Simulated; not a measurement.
Computed order of ionisation of rubidium. At each step one electron was removed from each of the four highest sub-shells of the ion before, moves of one valence electron (up to charge 6) and the configuration listed by NIST were tried, and the lowest configuration was kept. Level of theory: scalar-relativistic Kohn-Sham, PBEsol, spin-polarised, spherical densities, finite nucleus; Fermi nuclear charge, rms radius of each element as measured or else 0.836 A^(1/3) + 0.57 fm (a radial shooting solver on a logarithmic mesh with Libxc functionals). Open shells are filled with parallel spins first.

\begin{tabular}{lrrrrrr}
species & lowest configuration found & NIST configuration & margin to the next tried (eV) & IE (eV) & NIST IE (eV) & kind \\ \hline
Rb & [Kr] 5s1 & same & 1.538 & 4.229 & 4.177 & exp. \\
Rb+ & [Kr] & same & 16.551 & 27.361 & 27.290 & exp. \\
Rb2+ & [Ar] 3d10 4s2 4p5 & same & 16.642 & 39.301 & 39.247 & semi-emp. \\
Rb3+ & [Ar] 3d10 4s2 4p4 & same & 17.297 & 51.748 & 52.2 & semi-emp. \\
Rb4+ & [Ar] 3d10 4s2 4p3 & same & 17.991 & 69.150 & 68.4 & theory \\
Rb5+ & [Ar] 3d10 4s2 4p2 & same & 13.945 & 83.584 & 83 & theory \\
Rb6+ & [Ar] 3d10 4s2 4p1 & same & 15.627 & 98.241 & 98.67 & semi-emp. \\
Rb7+ & [Ar] 3d10 4s2 & same & 17.749 & 133.35 & 132.8 & semi-emp. \\
Rb8+ & [Ar] 3d10 4s1 & same & 97.791 & 151.95 & 150.63 & exp. \\
Rb9+ & [Ar] 3d10 & same & 101.47 & 276.94 & 277.1 & exp. \\
Rb10+ & [Ar] 3d9 & same & 120.92 & 316.55 & 313 & theory \\
Rb11+ & [Ar] 3d8 & same & 120.47 & 357.73 & 356 & theory \\
Rb12+ & [Ar] 3d7 & same & 119.79 & 400.39 & 400 & theory \\
Rb13+ & [Ar] 3d6 & same & 118.88 & 444.40 & 443 & theory \\
\end{tabular}

Reference values: NIST Atomic Spectra Database (exp. = measured, semi-emp. = semi-empirical, theory = theoretical value adopted there). Open shells are spherical and high-spin; term and fine-structure splittings are not resolved.

Run times: 15 timed runs behind this needed 0.16 to 5.4 s of wall time each (median 0.2 s), on one thread (processor not recorded).
